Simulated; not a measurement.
Correlation energies from several functionals, in hartree. Species: Tc [Kr] 4d5 5s2; Yb [Xe] 4f14 6s2; Zn+ [Ar] 3d10 4s1; Hg44+ [Kr]. All-electron calculation, non-relativistic Kohn-Sham, PBE, spin-polarised, spherical densities, point nucleus. Program: a radial shooting solver on a logarithmic mesh with Libxc functionals. Every spin shell is full or empty, so the densities are truly spherical. Functionals are evaluated on that one density, not self-consistently.

\begin{tabular}{lrrrr}
functional & Tc & Yb & Zn+ & Hg44+ \\ \hline
PW92 & -3.9374 & -7.1096 & -2.6072 & -4.4784 \\
VWN5 & -3.9554 & -7.1392 & -2.6198 & -4.4937 \\
Wigner & -2.1822 & -3.7651 & -1.5241 & -1.9991 \\
Chachiyo & -3.8782 & -7.0276 & -2.5672 & -4.4480 \\
PBE & -2.1461 & -4.1272 & -1.3756 & -2.1133 \\
LYP & -2.0792 & -3.7358 & -1.3971 & -2.0285 \\
PW91 & -2.3253 & -4.4351 & -1.4945 & -2.3933 \\
OP (B88) & -2.0034 & -3.6472 & -1.3488 & -2.0143 \\
TPSS & -2.1482 & -4.1278 & -1.3778 & -2.1177 \\
SCAN & -2.1605 & -4.1972 & -1.3913 & -2.1324 \\
r2SCAN & -2.1775 & -4.2156 & -1.3992 & -2.1457 \\
B95 & -2.5959 & -5.1153 & -1.6468 & -3.0327 \\
Tao-Mo & -2.0637 & -4.0284 & -1.3119 & -2.0447 \\
\end{tabular}

Cost: 4 timed runs behind this took 0.13 to 0.26 s of wall time each, on one thread (processor not recorded).
